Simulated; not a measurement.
Neutral oganesson, configuration [Rn] 5f14 6d10 7s1.5 7p6 7d0.5 (fractional occupations, a model configuration).

Calculated with a radial shooting solver on a logarithmic mesh with Libxc functionals: Dirac Kohn-Sham, BLYP, spin-unpolarised, spherical densities, finite nucleus; open shells fill j = l - 1/2 first; Fermi nuclear charge, rms radius 6.14 fm (estimated from 0.836 A^(1/3) + 0.57 fm).

Energy parts (hartree):
| part | energy |
|---|---|
| total | -54843.8919 |
| kinetic | 83823.0994 |
| electron-nucleus | -156959.3344 |
| Hartree | 19079.7726 |
| exchange-correlation | -787.4296 |

Orbitals (lengths in bohr, moments of r in powers of bohr; <r^-3> diverges for s and p1/2; r(90%) holds 90 % of the orbital's charge):
orbital  occ.  eigenvalue (hartree)  <r^-3>      <r^4>  r(90%)      <r^2>
1s1/2       2             -8142.602       -  4.395e-08  0.0171  0.0001158
2s1/2       2             -1700.737       -  5.036e-06  0.0590   0.001625
2p1/2       2             -1668.371       -  2.486e-06  0.0489   0.001007
2p3/2       4             -1125.305   91150  9.221e-06  0.0685   0.002154
3s1/2       2             -461.9334       -  0.0001849   0.145    0.01091
3p1/2       2             -443.8362       -  0.0001448   0.137   0.009368
3p3/2       4             -311.2880   25460  0.0003706   0.172    0.01536
3d3/2       4             -280.6891    4630  0.0002200   0.152    0.01116
3d5/2       6             -259.7497    2924  0.0002753   0.161    0.01265
4s1/2       2             -136.0399       -   0.003454   0.299    0.04907
4p1/2       2             -126.6462       -   0.003245   0.295    0.04699
4p3/2       4             -88.20352    7657   0.007204   0.359    0.07066
4d3/2       4             -73.12818    1377   0.006681   0.354    0.06640
4d5/2       6             -67.32796   834.4   0.008001   0.370    0.07289
4f5/2       6             -47.63498   230.9   0.006263   0.350    0.06123
4f7/2       8             -45.89914   206.6   0.006806   0.357    0.06404
5s1/2       2             -37.66835       -    0.04803   0.574     0.1862
5p1/2       2             -33.26521       -    0.05085   0.583     0.1903
5p3/2       4             -21.81522    2279     0.1100   0.706     0.2804
5d3/2       4             -15.28416   377.4     0.1379   0.750     0.3086
5d5/2       6             -13.73540   223.8     0.1656   0.785     0.3382
6s1/2       2              -8.14432       -     0.7214    1.13     0.7228
6p1/2       2              -6.41088       -     0.8905    1.19     0.7969
5f5/2       6              -5.89579   49.37     0.2850   0.901     0.4236
5f7/2       8              -5.53579   43.50     0.3127   0.922     0.4434
6p3/2       4              -3.67277   516.4      2.181    1.49      1.241
6d3/2       4              -1.55929   64.63      4.871    1.82      1.790
6d5/2       6              -1.30182   36.57      6.315    1.95      2.028
7s1/2     1.5              -1.09811       -      18.71    2.55      3.593
7p1/2       2              -0.63614       -      34.61    2.98      4.768
7p3/2       4              -0.27839   56.78      137.6    4.21      9.271
7d3/2     0.5              -0.01159  0.5484      44780    18.1      140.0
7d5/2       0              -0.00981  0.2094      72730    20.5      185.1

The highest occupied level is 7d3/2 at -0.316 eV. The electron density at the nucleus is 6.104e+07 e/bohr^3.

Time and hardware: the run behind this took 0.25 s of wall time on one thread (processor not recorded).
